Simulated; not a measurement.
Results of a calculation; reference values are marked as such.
Question: Coulomb parameter of the 5f shell of the californium ion Cf2+ in the model configuration [Rn] 5f9 7s1, as a second difference U = [E(n + 0.5) + E(n - 0.5) - 2 E(n)] / (0.5)^2 with all orbitals relaxed. "Bare": the charge of the atom changes with n. "Screened": the 7s shell takes up the change at fixed total charge, which measures U(5f,5f) + U(7s,7s) - 2 U(5f,7s). Code: a radial shooting solver on a logarithmic mesh with Libxc functionals. Model: scalar-relativistic Kohn-Sham, PBEsol, spin-unpolarised, spherical densities, point nucleus. Estimate both.

Answer: U(bare) = 14.433 eV, U(screened by 7s) = 4.254 eV, against the Slater integral F0(5f,5f) = 21.947 eV with frozen orbitals.

Time and hardware: 5 timed runs behind this needed 0.19 to 0.2 s of wall time each (median 0.2 s), on one thread (processor not recorded).
